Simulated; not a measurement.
Results of a calculation; reference values are marked as such.
Task: Neutral mendelevium: order these configurations by energy. Level of theory: scalar-relativistic Kohn-Sham, LDA (Slater exchange, Perdew-Wang correlation), spin-polarised, spherical densities, finite nucleus; Fermi nuclear charge, rms radius of each element as measured or else 0.836 A^(1/3) + 0.57 fm (a radial shooting solver on a logarithmic mesh with Libxc functionals). Open shells are filled with parallel spins first. [Rn] 5f12 6d1 7s2; [Rn] 5f12 7s2 7p1; [Rn] 5f13 6d1 7s1; [Rn] 5f13 7s1 7p1; [Rn] 5f13 7s2; [Rn] 5f14 7s1.

Result: From the lowest, in eV above it: [Rn] 5f13 7s2 0.000; [Rn] 5f14 7s1 0.598; [Rn] 5f13 7s1 7p1 3.153; [Rn] 5f13 6d1 7s1 3.245; [Rn] 5f12 6d1 7s2 6.408; [Rn] 5f12 7s2 7p1 7.445.

Timing: 6 timed runs behind this took 0.35 to 3 s of wall time each (median 0.38 s), on one thread (processor not recorded).
